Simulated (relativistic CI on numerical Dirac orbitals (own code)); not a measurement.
## Calculated levels, Ds LIV

Method of calculation: Dirac-Coulomb-Breit CI, separate exchange-only KLI orbitals for each configuration, model QED, unscaled Slater integrals (own radial code, finite nucleus).

CI space (outside the closed core [Ar] 3d10): 4s2.4p6.4d10.4f11, 4s2.4p6.4d9.4f12, 4s2.4p6.4d10.4f10.5s, 4s2.4p6.4d8.4f13, 4s2.4p6.4d10.4f9.5s2, 4s2.4p5.4d10.4f12, 4s2.4p6.4d10.4f10.5p, 4s2.4p6.4d10.4f9.5s.5p, 4s2.4p6.4d9.4f11.5s, 4s2.4p6.4d10.4f10.5d, 4s2.4p4.4d10.4f13, 4s2.4p6.4d9.4f10.5s2, 4s.4p6.4d10.4f12, 4s2.4p6.4d10.4f9.5p2, 4s2.4p5.4d9.4f13, 4s2.4p6.4d10.4f10.6s, 4p6.4d10.4f13, 4s.4p6.4d9.4f13, 4s.4p5.4d10.4f13, 4s.4p6.4d10.4f11.5s, 4p6.4d10.4f12.5s, 4p6.4d10.4f12.5p, 4p6.4d10.4f11.5s2. Levels of other configurations are missing.

| No. | Configuration | Term | J | E (Ry) | % | Next component (%) | Lifetime (s) |
| --- | --- | --- | --- | --- | --- | --- | --- |
| 41 | 4s2.4p6.4d10.4f11 | 2F° | 5/2 | 9.2015 | 57 | 21 4G° | 7.13e-07 |
| 42 | 4s2.4p6.4d10.4f10.5s | 6I | 17/2 | 33.3185 | 50 | 39 4K | 9.15e-07 |
| 43 | 4s2.4p6.4d10.4f10.5s | 4I | 15/2 | 33.5575 | 37 | 27 2K | 4.24e-07 |
| 44 | 4s2.4p6.4d10.4f10.5s | 4G | 11/2 | 33.9850 | 48 | 18 6F | 2.43e-07 |
| 45 | 4s2.4p6.4d10.4f10.5s | 2D | 5/2 | 34.1214 | 28 | 24 4P | 1.55e-07 |
| 46 | 4s2.4p6.4d10.4f10.5s | 2G | 9/2 | 34.1373 | 32 | 18 2H | 1.12e-07 |
| 47 | 4s2.4p6.4d10.4f10.5s | 2D | 3/2 | 34.1926 | 36 | 18 2P | 1.96e-07 |
| 48 | 4s2.4p6.4d10.4f10.5s | 4H | 13/2 | 34.4102 | 47 | 27 6G | 1.61e-07 |
| 49 | 4s2.4p6.4d10.4f10.5s | 4F | 9/2 | 34.5892 | 52 | 15 6F | 1.05e-07 |
| 50 | 4s2.4p6.4d10.4f10.5s | 2H | 11/2 | 34.5893 | 32 | 19 4G | 8.29e-08 |
| 51 | 4s2.4p6.4d10.4f10.5s | 4F | 9/2 | 34.6683 | 38 | 26 2G | 1.08e-07 |
| 52 | 4s2.4p6.4d10.4f10.5s | 2F | 7/2 | 34.7232 | 32 | 22 4F | 1.02e-07 |
| 53 | 4s2.4p6.4d10.4f10.5s | 2F | 7/2 | 34.7729 | 28 | 27 2G | 5.91e-08 |
| 54 | 4s2.4p6.4d10.4f10.5s | 2D | 5/2 | 35.2012 | 30 | 24 4P | 2.31e-08 |
| 55 | 4s2.4p6.4d10.4f10.5s | 2D | 3/2 | 35.2678 | 36 | 18 4F | 2.51e-08 |
| 56 | 4s2.4p6.4d9.4f12 | 4K | 17/2 | 35.7836 | 95 | 5 2L | 5.08e-12 |
| 57 | 4s2.4p6.4d9.4f12 | 4G | 11/2 | 35.8001 | 45 | 45 2H | 1.28e-12 |
| 58 | 4s2.4p6.4d10.4f10.5s | 6I | 15/2 | 35.8198 | 64 | 13 4K | 5.61e-08 |
| 59 | 4s2.4p6.4d10.4f10.5s | 4I | 13/2 | 35.9711 | 39 | 30 6I | 6.08e-09 |
| 60 | 4s2.4p6.4d9.4f12 | 4H | 13/2 | 35.9757 | 60 | 37 2I | 2.58e-12 |
| 61 | 4s2.4p6.4d10.4f10.5s | 6I | 17/2 | 36.1258 | 38 | 25 2L | 2.46e-08 |
| 62 | 4s2.4p6.4d10.4f10.5s | 4P | 1/2 | 36.1645 | 40 | 26 2S | 9.80e-09 |
| 63 | 4s2.4p6.4d10.4f10.5s | 4I | 15/2 | 36.2837 | 38 | 27 2L | 3.20e-09 |
| 64 | 4s2.4p6.4d9.4f12 | 2D | 5/2 | 36.3783 | 44 | 34 2F | 6.20e-13 |
| 65 | 4s2.4p6.4d10.4f10.5s | 6F | 11/2 | 36.4060 | 42 | 20 4H | 3.91e-08 |
| 66 | 4s2.4p6.4d9.4f12 | 4I | 15/2 | 36.4560 | 76 | 22 2K | 3.63e-13 |
| 67 | 4s2.4p6.4d10.4f10.5s | 6G | 13/2 | 36.4648 | 37 | 33 4H | 4.55e-08 |
| 68 | 4s2.4p6.4d10.4f10.5s | 6F | 9/2 | 36.4791 | 28 | 27 4G | 3.07e-08 |
| 69 | 4s2.4p6.4d10.4f10.5s | 6F | 7/2 | 36.4913 | 28 | 17 4G | 2.33e-08 |
| 70 | 4s2.4p6.4d10.4f10.5s | 4L | 19/2 | 36.4999 | 78 | 19 4M | 2.00e-06 |
| 71 | 4s2.4p6.4d10.4f10.5s | 4F | 9/2 | 36.5488 | 29 | 24 4H | 2.38e-08 |
| 72 | 4s2.4p6.4d10.4f10.5s | 6S | 5/2 | 36.5670 | 32 | 25 4F | 6.80e-09 |
| 73 | 4s2.4p6.4d10.4f10.5s | 4D | 1/2 | 36.5763 | 54 | 27 6F | 2.83e-08 |
| 74 | 4s2.4p6.4d10.4f10.5s | 4F | 7/2 | 36.6166 | 35 | 23 4D | 3.38e-08 |
| 75 | 4s2.4p6.4d10.4f10.5s | 2L | 17/2 | 36.6572 | 55 | 22 4L | 3.56e-07 |
| 76 | 4s2.4p6.4d10.4f10.5s | 6G | 11/2 | 36.6629 | 27 | 24 2H | 9.31e-09 |
| 77 | 4s2.4p6.4d10.4f10.5s | 2D | 3/2 | 36.6721 | 26 | 26 4D | 8.24e-08 |
| 78 | 4s2.4p6.4d9.4f12 | 2G | 9/2 | 36.7185 | 58 | 25 4F | 1.43e-12 |
| 79 | 4s2.4p6.4d10.4f10.5s | 4F | 5/2 | 36.7227 | 29 | 22 2F | 5.51e-08 |
| 80 | 4s2.4p6.4d10.4f10.5s | 4S | 3/2 | 36.7368 | 34 | 29 4F | 4.57e-08 |
| 81 | 4s2.4p6.4d10.4f10.5s | 4G | 11/2 | 36.7657 | 30 | 26 6G | 4.24e-08 |
| 82 | 4s2.4p6.4d10.4f10.5s | 4M | 21/2 | 36.7883 | 82 | 18 2N |  |
| 83 | 4s2.4p6.4d10.4f10.5s | 4I | 15/2 | 36.7895 | 53 | 21 2K | 1.54e-08 |
| 84 | 4s2.4p6.4d9.4f12 | 2F | 7/2 | 36.8051 | 63 | 10 2G | 8.35e-13 |
| 85 | 4s2.4p6.4d10.4f10.5s | 2I | 13/2 | 36.8689 | 30 | 24 4I | 2.36e-07 |
| 86 | 4s2.4p6.4d10.4f10.5s | 4F | 9/2 | 36.9209 | 24 | 20 6D | 7.70e-09 |
| 87 | 4s2.4p6.4d10.4f10.5s | 2M | 19/2 | 36.9413 | 56 | 23 4M | 3.90e-07 |
| 88 | 4s2.4p6.4d10.4f10.5s | 4F | 7/2 | 36.9818 | 32 | 16 6G | 2.85e-09 |
| 89 | 4s2.4p6.4d10.4f10.5s | 4G | 9/2 | 36.9840 | 25 | 16 2G | 1.37e-08 |
| 90 | 4s2.4p6.4d10.4f10.5s | 4F | 5/2 | 36.9975 | 29 | 21 6G | 3.79e-08 |
| 91 | 4s2.4p6.4d10.4f10.5s | 2G | 7/2 | 37.0317 | 23 | 16 4D | 2.34e-08 |
| 92 | 4s2.4p6.4d10.4f10.5s | 4H | 11/2 | 37.1051 | 24 | 20 4I | 8.33e-10 |
| 93 | 4s2.4p6.4d10.4f10.5s | 2I | 13/2 | 37.1061 | 41 | 31 4H | 3.30e-08 |
| 94 | 4s2.4p6.4d9.4f12 | 2H | 11/2 | 37.1615 | 51 | 36 4G | 2.93e-13 |
| 95 | 4s2.4p6.4d10.4f10.5s | 4H | 9/2 | 37.1914 | 22 | 21 2G | 7.53e-09 |
| 96 | 4s2.4p6.4d10.4f10.5s | 2I | 11/2 | 37.1988 | 31 | 29 2H | 4.04e-11 |
| 97 | 4s2.4p6.4d9.4f12 | 2P | 1/2 | 37.2198 | 47 | 30 2S | 3.64e-13 |
| 98 | 4s2.4p6.4d10.4f10.5s | 6D | 7/2 | 37.2339 | 30 | 20 4F | 2.65e-08 |
| 99 | 4s2.4p6.4d10.4f10.5s | 4H | 13/2 | 37.2518 | 27 | 27 2I | 6.20e-08 |
| 100 | 4s2.4p6.4d10.4f10.5s | 2G | 9/2 | 37.3130 | 35 | 28 2H | 4.43e-09 |
| 101 | 4s2.4p6.4d10.4f10.5s | 2D | 5/2 | 37.3287 | 34 | 14 4P | 6.73e-08 |
| 102 | 4s2.4p6.4d10.4f10.5s | 4H | 7/2 | 37.3301 | 31 | 22 2G | 6.39e-08 |
| 103 | 4s2.4p6.4d10.4f10.5s | 2I | 11/2 | 37.3435 | 27 | 20 2H | 6.29e-09 |
| 104 | 4s2.4p6.4d10.4f10.5s | 2D | 3/2 | 37.3445 | 40 | 23 4F | 4.92e-09 |
| 105 | 4s2.4p6.4d10.4f10.5s | 2L | 17/2 | 37.3654 | 45 | 42 4K | 4.19e-07 |
| 106 | 4s2.4p6.4d10.4f10.5s | 4D | 5/2 | 37.3982 | 36 | 18 4F | 7.86e-08 |
| 107 | 4s2.4p6.4d10.4f10.5s | 2L | 15/2 | 37.4337 | 43 | 21 4K | 5.05e-08 |
| 108 | 4s2.4p6.4d9.4f12 | 2P | 3/2 | 37.4824 | 47 | 30 2D | 2.52e-13 |
| 109 | 4s2.4p6.4d9.4f12 | 2G | 9/2 | 37.5277 | 47 | 29 4F | 2.24e-13 |
| 110 | 4s2.4p6.4d10.4f10.5s | 2K | 15/2 | 37.5705 | 48 | 32 4I | 1.94e-08 |

Energies count from the lowest computed level; ° marks odd parity; lifetimes are radiative, by E1, M1, E2, M2 decay to levels of this space only.

The mean weight of the leading LS term, summed over parents, in these 70 levels is 41 %, and that of the leading jj configuration (from the same eigenvectors) 97 %, so jj coupling describes them better and the LS labels are nominal.

At this charge energies of transitions that change n are usually good to better than 1 %, and those within a shell (Δn = 0) to a few per cent.

LS names give the leading component of a level, which can be under half, so a name can repeat, a term be missing and a line seem to break the LS rules.

Timing: the run behind this took 23 s (wall time) on one thread (processor not recorded).
